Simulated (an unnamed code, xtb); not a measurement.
One start, two levels: C2H10OSi2 (intended: SMILES COC[SiH2][SiH3]), torsions set: C1-O2-C3-Si4 = -60 deg, O2-C3-Si4-Si5 = 120 deg, H6-C1-O2-C3 = 60 deg.

```xyz
15

C      1.3417    -1.1928    -0.9576
O      0.8465    -1.8849     0.1659
C     -0.3423    -1.2667     0.6043
Si     0.0332     0.5033     1.0617
Si    -1.1888     1.8741    -0.2092
H      1.5615    -0.1299    -0.7122
H      2.2461    -1.6919    -1.3715
H      0.5636    -1.2003    -1.7482
H     -0.7455    -1.7715     1.5103
H     -1.1098    -1.2510    -0.2017
H      1.4618     0.7741     0.8438
H     -0.2997     0.7236     2.4767
H     -2.6160     1.5976     0.0112
H     -0.8584     1.6474    -1.6239
H     -0.8939     3.2689     0.1503
```
Charge 0, spin multiplicity 1.

With GFN2-xTB in xtb 6.7.1 the first stationary point (minimum) lies 52.2 kJ/mol below the start; the intended bonds are there; point group C1.

**Question.** What does PBE0/def2-TZVP, restricted (unnamed code) give from the same start?

**Answer.** The same connectivity: the first stationary point (minimum) lies 43.6 kJ/mol below the start; the intended bonds are there; point group C1.
Bonds (Å): C1–O2 1.400, C1–H6 1.099, C1–H7 1.090, C1–H8 1.099, O2–C3 1.409, C3–Si4 1.912, C3–H9 1.095, C3–H10 1.101, Si4–Si5 2.344, Si4–H11 1.489, Si4–H12 1.493, Si5–H13 1.490, Si5–H14 1.489, Si5–H15 1.489; angles (°): O2–C1–H6 112.3, O2–C1–H7 107.4, O2–C1–H8 111.4, H6–C1–H7 108.4, H6–C1–H8 108.3, H7–C1–H8 109.0, C1–O2–C3 113.4, O2–C3–Si4 115.7, O2–C3–H9 106.6, O2–C3–H10 111.1, Si4–C3–H9 106.3, Si4–C3–H10 110.2, H9–C3–H10 106.5, C3–Si4–Si5 116.5 (the first ones only). PBE0: Another start of this set ends 8.88 kJ/mol lower at this level (same bonds; that end against this one: another conformation, C–O–C–Si torsions, in absolute value, 179° against 84°; C1). Bonds are judged by distance (1.2 times the sum of covalent radii, 1.32 for bridging hydrogen, 1.5 where pieces are held stiffly; atoms across a flat four-ring of two O, N, S or halogen bridges, and doubly bridged s-block atoms, are not joined).
